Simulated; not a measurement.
`B[SiH2]OBF` + `C[SiH2]N` → `B[SiH2][SiH](C)N` + `OBF`  (formal exchange of groups at the Si–O bond)

Program: an electronic-structure code. Geometries: PBE0-D4/def2-TZVP. ΔE: electronic, gas phase. CCSD(T)/CBS is the MP2 limit (def2-TZVPP, def2-QZVPP) plus CCSD(T) − MP2 in def2-TZVPP, frozen cores. This one scheme is used for every species. Functionals use def2-TZVPP. One conformer a species, not always the lowest.

Problem. Is it downhill or uphill in electronic energy at CCSD(T)/CBS, and by how much? (Estimate.)

Solution. The program gave: Uphill: ΔE = +0.80 eV.

Problem. What do these levels give: r2SCAN-D4, ωB97X-V, PBE0, CCSD(T)/def2-TZVPP, MP2/def2-QZVPP, SCS-MP2/def2-QZVPP? (Best estimate.)

Solution. The program gave: r2SCAN-D4 0.67, ωB97X-V 0.81, PBE0 0.63, CCSD(T)/def2-TZVPP 0.79, MP2/def2-QZVPP 0.86, SCS-MP2/def2-QZVPP 0.95 eV.

Largest T1 diagnostic among the species: 0.014.

The D4 term adds −0.09 eV with B3LYP and −0.05 eV with PBE0; it sums over pairs of atoms, weighted by their polarisabilities, and B3LYP, whose exchange is more repulsive, gets the larger term. From PBE to PBE0 (25 % exact exchange), in def2-TZVPP and without D4, ΔE moves by +0.12 eV. In def2-TZVPP, CCSD(T) changes the Hartree–Fock value by −0.42 eV (the triples alone add −0.07 eV) and MP2 changes it by −0.37 eV.

B3LYP here is the variant with VWN-RPA as its local correlation; programs differ in this.

Wall times of runs on species here (5 to 15 atoms): PBE0-D4/def2-TZVPP single point (4 runs), 1.6 to 3.7 s each; CCSD(T)/def2-TZVPP single point (4 runs), 9.5 s to 4.3 min each. They ran on 2 to 4 threads of AMD EPYC 9R45 or Arm Neoverse N1 (where recorded). Some hosts were shared with other jobs. The program was a development build.
